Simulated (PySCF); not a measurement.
A species of formula C7H12O has this rotational fingerprint, computed with PBE0/def2-SVPD in PySCF (dipole) on a GFN2-xTB geometry, gas phase:

| Quantity | Value |
| --- | --- |
| Rotational constants | A = 2720, B = 1738, C = 1270 MHz |
| Dipole components | \|μa\| = 1.66 D, \|μb\| = 0.62 D, \|μc\| = 0.47 D |
| Inertial defect | -78.61 u·Å² |
| κ | -0.35 |

Question: Which candidate fits, each taken in the one conformer that was computed?
A. `[CH3:1][CH2:2][CH2:3][C@H:4]1[CH:5]=[CH:6][CH2:7][O:8]1` with C1–C2–C3–C4 179°, C2–C3–C4–C5 -179°
B. `[CH2:1]=[C:2]1[CH2:3][CH2:4][CH:5]([OH:6])[CH2:7][CH2:8]1` with C4–C5–O6–H 62°, C1–C2–C3–C4 122°, C2–C3–C4–C5 56°, C3–C4–C5–O6 178°, C4–C5–C7–C8 58°
C. `[CH3:1][CH2:2][C@@:3]12[CH2:4][C@@H:5]1[C@@H:6]2[O:7][CH3:8]` with C1–C2–C3–C4 95°, C5–C6–O7–C8 -144°
D. `[CH3:1][C:2]#[C:3][CH2:4][CH2:5][O:6][CH2:7][CH3:8]` with C3–C4–C5–O6 177°, C4–C5–O6–C7 169°, C5–O6–C7–C8 70°
E. `[CH3:1][CH2:2][C@@H:3]1[CH2:4][CH2:5][C:6](=[O:7])[CH2:8]1` with C1–C2–C3–C4 -178°, C2–C3–C4–C5 -161°, C3–C4–C5–C6 31°, C4–C5–C6–O7 168°, C5–C6–C8–C3 -12°
F. `[CH2:1]=[CH:2][C@@H:3]1[CH2:4][CH2:5][O:6][C@@H:7]1[CH3:8]` with C1–C2–C3–C4 -128°, C2–C3–C4–C5 -88°, C3–C4–C5–O6 -13°, C4–C5–O6–C7 -12°, C5–O6–C7–C8 156°

Answer: C. It is CC[C@@]12C[C@@H]1[C@@H]2OC, an asymmetric top, point group C1. The candidates at the same level (rigid rotor, commonest isotopes):

| SMILES | A (MHz) | B (MHz) | C (MHz) | μa (D) | μb (D) | μc (D) | Δ (u·Å²) | point group | rotor |
| --- | --- | --- | --- | --- | --- | --- | --- | --- | --- |
| CCC[C@H]1C=CCO1 | 5185 | 1100 | 1002 | 0.64 | 1.18 | 0.49 | -52.38 | C1 | near-prolate asymmetric top |
| CC[C@@]12C[C@@H]1[C@@H]2OC | 2720 | 1738 | 1270 | 1.66 | 0.62 | 0.47 | -78.61 | C1 | asymmetric top |
| CC#CCCOCC | 6304 | 641.0 | 601.3 | 0.09 | 1.21 | 0.54 | -28.18 | C1 | near-prolate asymmetric top |
| C=C1CCC(O)CC1 | 4000 | 1491 | 1212 | 1.09 | 0.00 | 0.58 | -48.13 | Cs | asymmetric top |
| CC[C@@H]1CCC(=O)C1 | 4146 | 1279 | 1033 | 2.80 | 1.89 | 0.17 | -27.73 | C1 | asymmetric top |
| C=C[C@@H]1CCO[C@@H]1C | 2831 | 1912 | 1354 | 0.55 | 0.89 | 1.05 | -69.55 | C1 | asymmetric top |

`CCC[C@H]1C=CCO1` has A 91 % too high; `C=C[C@@H]1CCO[C@@H]1C` has B 10 % too high; `CC#CCCOCC` has A 132 % too high; `C=C1CCC(O)CC1` has A 47 % too high; `CC[C@@H]1CCC(=O)C1` has A 52 % too high. No structure here is proved a minimum.

Run times: 6 timed runs behind this (TDDFT PBE0/def2-SVPD; inputs of 20 atoms) took 40 s to 1.9 min of wall time each (median 44 s), on one thread of various Arm Neoverse and Intel Xeon processors. The hosts were shared, so the times are rough.
